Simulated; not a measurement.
Geometry optimisation, RKS CAM-B3LYP-D4/def2-SVP.

Input:

```yaml
crystal:
  periodic: [false, false, false]
  atoms:
    - { symbol: O, position_ang: [-0.9833, 1.49412, -0.87462] }
    - { symbol: Si, position_ang: [-0.16357, 0.71685, 0.29693] }
    - { symbol: C, position_ang: [1.04927, -0.66015, -0.00304] }
    - { symbol: C, position_ang: [-0.10952, -1.13173, 0.49098] }
    - { symbol: H, position_ang: [-1.18457, 1.08482, -1.71084] }
    - { symbol: H, position_ang: [1.97237, -0.11096, -0.18845] }
    - { symbol: H, position_ang: [1.9864, -1.1062, -0.29375] }
    - { symbol: H, position_ang: [-0.47574, -2.10978, 0.75803] }
basis:
  gaussian: { orbitals: def2-SVP }
hamiltonian:
  xc: cam_b3lyp
  dispersion: d4
relax:
  f_tol: 0.02
  max_steps: 50
```

Launched with:

```bash
$ dft run input.yaml --threads 2 --pin off --max-ram 3072MiB --backend cpu --events-out ev --progress --plain --runs-dir out
```

Where does it end, and by what steps?

The run converged. After 19 steps the energy has fallen by 4.782 eV; H8 moved furthest, 1.60 Å. Parted: Si2–C3 (1.86 → 2.80 Å).

| step | energy less start (eV) | largest force component (eV/Å) | accepted |
| --- | --- | --- | --- |
| 0 | 0.0000 | 4.701 | yes |
| 1 | -1.7773 | 4.108 | yes |
| 2 | -3.3644 | 3.353 | yes |
| 3 | -4.2162 | 1.502 | yes |
| 4 | -4.4013 | 2.314 | yes |
| 5 | -4.3538 | 1.213 | no |
| 6 | -4.5217 | 0.367 | yes |
| 7 | -4.5691 | 0.296 | yes |
| 8 | -4.6175 | 0.673 | yes |
| 9 | -4.6685 | 0.145 | yes |
| 10 | -4.7026 | 0.450 | yes |
| 11 | -4.7216 | 0.548 | yes |
| 12 | -4.7472 | 0.671 | yes |
| 13 | -4.7353 | 1.244 | no |
| 14 | -4.7679 | 0.252 | yes |
| 15 | -4.7786 | 0.042 | yes |
| 16 | -4.7812 | 0.067 | yes |
| 17 | -4.7818 | 0.080 | yes |
| 18 | -4.7818 | 0.120 | no |
| 19 | -4.7824 | 0.019 | yes |

```xyz
8
Properties=species:S:1:pos:R:3
O -1.616 1.339 -0.631
Si -0.056 1.316 -0.041
C 1.570 -0.947 0.179
C 0.357 -0.529 -0.205
H -2.025 0.516 -0.929
H 2.309 -0.242 0.581
H 1.893 -1.993 0.121
H -0.342 -1.282 -0.600
```

Run time: 31 s on 2 threads of Intel(R) Xeon(R) Platinum 8488C (Sapphire Rapids), with other jobs on the host, peak memory 0.19 GiB.
